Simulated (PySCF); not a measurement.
Dipole response of Po²⁺ (polonium, charge +2)

[Xe] 4f14 5d10 6s2 6p2, high-spin 3P determinant. Calculation: PySCF 2.14, in aug-cc-pVQZ-PP with one added diffuse shell each of s, p, d, f, g type with ECP60MDF (8s8p6d4f3g, 117 functions); a scalar-relativistic core potential. Coupled (time-dependent) response in atomic units; α is the mean over directions.

```csv
method,mean α (bohr³),"α xx, yy, zz",C₆ (like pair),S(−4)
UHF,16.75,"15.75, 17.25, 17.25",130.6,57.20
PBE,16.50,"15.09, 17.21, 17.21",127.7,58.13
```

S(−4) is the Cauchy moment in α(ω) = α(0) + S(−4) ω² + …

Spin-orbit coupling is absent.

α(iu) at UHF:

```json
{"u (hartree)": "0", "α(iu) (bohr³)": "16.75"}
{"u (hartree)": "0.0500", "α(iu) (bohr³)": "16.61"}
{"u (hartree)": "0.100", "α(iu) (bohr³)": "16.20"}
{"u (hartree)": "0.200", "α(iu) (bohr³)": "14.78"}
{"u (hartree)": "0.300", "α(iu) (bohr³)": "12.97"}
{"u (hartree)": "0.500", "α(iu) (bohr³)": "9.567"}
{"u (hartree)": "0.750", "α(iu) (bohr³)": "6.665"}
{"u (hartree)": "1.00", "α(iu) (bohr³)": "4.922"}
{"u (hartree)": "1.50", "α(iu) (bohr³)": "3.092"}
{"u (hartree)": "2.00", "α(iu) (bohr³)": "2.176"}
{"u (hartree)": "3.00", "α(iu) (bohr³)": "1.269"}
{"u (hartree)": "5.00", "α(iu) (bohr³)": "0.5806"}
```

For an ion, C₆ is the dispersion term alone; charge-induced terms of lower order in 1/R come first.

The components differ because the open shell of this determinant is not spherical; for a pure term their mean is the scalar polarisability.

Energies and moments cover only the electrons outside the core potential. Spin-orbit coupling is strong in this species (close to jj coupling), so the high-spin LS determinant is a model state, not a physical level.
